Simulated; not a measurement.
Reactions of AlFH₆N₂Si (`N[SiH2][Al]([NH2])[F]`).

Program: an electronic-structure code. Geometries: PBE0-D4/def2-TZVP. ΔE: electronic, gas phase. CCSD(T)/CBS is the MP2 limit (def2-TZVPP, def2-QZVPP) plus CCSD(T) − MP2 in def2-TZVPP, frozen cores. This one scheme is used for every species, atoms too. Functionals use def2-TZVPP. No spin–orbit coupling; open shells (•) take unrestricted orbitals. Spin–orbit coupling would lower the free atoms: a little for Al, F, Si. Bonds to Br are less sure, by a few kJ/mol each and by 10 to 20 or more in all where they break to atoms, as the def2 sets lack core-valence functions. Scalar relativity is left out up to krypton. One conformer a species, not always the lowest.

| reaction | B2PLYP (kcal/mol) | CCSD/CBS(def2) (kcal/mol) | ωB97M-V (kcal/mol) | ωB97X-V (kcal/mol) | CCSD(T)/CBS(def2) (kcal/mol) |
| --- | --- | --- | --- | --- | --- |
| `N[SiH2][Al]([NH2])[F]` → `[NH2][Al]([NH2])[F]` + `[SiH2]` | 44.4 | 44.3 | 44.1 | 49.0 | 45.6 |
| `N[SiH2][Al]([NH2])[F]` + H–F → `[NH2][Al]([F])[F]` + `N[SiH3]` | -45.6 | -44.2 | -44.4 | -43.1 | -43.2 |
| `N[SiH2][Al]([NH2])[F]` → Al• + F• + 6 H• + 2 N• + Si• | 887.5 | 888.1 | 899.5 | 903.0 | 900.6 |
| `N[SiH2][Al]([NH2])[F]` + `F[SiH2]P` → `N[SiH2][SiH2]F` + `[NH2][Al]([F])[PH2]` | -4.3 | -4.4 | -4.3 | -4.1 | -4.3 |
| `N[SiH2][Al]([NH2])[F]` + HCl → `[NH2][Al]([F])[Cl]` + `N[SiH3]` | -39.6 | -39.4 | -39.6 | -38.2 | -38.6 |
| `N[SiH2][Al]([NH2])[F]` → `[NH2][Al][F]`• + `N[SiH2]`• | 67.4 | 71.4 | 73.1 | 73.2 | 72.4 |
| `N[SiH2][Al]([NH2])[F]` → `[NH2][Al]([F])[NH][SiH3]` | -24.6 | -24.8 | -24.8 | -23.2 | -24.4 |
| `N[SiH2][Al]([NH2])[F]` + HBr → `[NH2][Al]([F])[Br]` + `N[SiH3]` | -39.1 | -39.5 | -39.2 | -37.8 | -38.7 |
| `N[SiH2][Al]([NH2])[F]` + H₂ → `[NH2][Al]([F])[SiH3]` + NH₃ | 2.1 | 2.1 | 2.8 | 2.4 | 2.7 |
| `N[SiH2][Al]([NH2])[F]` + CH₃SH → `C[S][Al]([NH2])[F]` + `N[SiH3]` | -24.7 | -24.8 | -25.2 | -23.7 | -24.7 |

Largest T1 diagnostic: 0.018, for Al•.

Wall times of runs on species here (2 to 11 atoms): PBE0-D4/def2-TZVPP single point (21 runs), 0.05 to 4.5 s each on 2 to 4 threads; CCSD(T)/def2-QZVPP single point (9 runs), 0.15 to 49 s each on 2 to 4 threads, plus one NVIDIA H100 GPU for one of the runs; PBE0-D4/def2-TZVP relaxation (21 runs), 0.15 s to 3.1 min each on 2 to 4 threads; PBE0-D4/def2-TZVP vibrational analysis (18 runs), 0.15 s to 2.7 min each on 2 to 4 threads. They ran on various AMD EPYC, Arm Neoverse and Intel Xeon processors (where recorded). Some hosts and some GPUs were shared, so the times are rough. The program was a development build.
